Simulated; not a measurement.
Removal energies from the astatine ion At6+, [Xe] 4f14 5d10 6s1, by Delta-SCF beside the eigenvalue of the level emptied. Method: non-relativistic Kohn-Sham, PBE, spin-polarised, spherical densities, point nucleus; computed with a radial shooting solver on a logarithmic mesh with Libxc functionals. Open shells are filled with parallel spins first.

removed from              final configuration  Delta-SCF (eV)  -eigenvalue (eV)
6s                             [Xe] 4f14 5d10          79.299            73.748
5d                          [Xe] 4f14 5d9 6s1          120.21            110.86
5p            [Kr] 4d10 4f14 5s2 5p5 5d10 6s1          186.94            176.57
5s            [Kr] 4d10 4f14 5s1 5p6 5d10 6s1          226.38            215.62

Cost: 5 timed runs behind this took 0.19 to 0.23 s of wall time each (median 0.22 s), on one thread (processor not recorded).
